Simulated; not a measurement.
Pu XCIII, configuration [He]. Calculated with a radial shooting solver on a logarithmic mesh with Libxc functionals: Dirac Kohn-Sham, relativistic LDA (MacDonald-Vosko exchange, VWN5 correlation), spin-unpolarised, spherical densities, finite nucleus; Fermi nuclear charge, rms radius 5.8948 fm.

Unscreened Slater integrals over Kohn-Sham orbitals (eV). Large and small components are both included. Empty in this configuration: 2s1/2.

integral,value
"F0(1s1/2,1s1/2)",1978.3
"F0(1s1/2,2s1/2)",695.51
"G0(1s1/2,2s1/2)",96.483
"F0(2s1/2,2s1/2)",471.61

The run behind this took 0.02 s of wall time on one thread (processor not recorded).
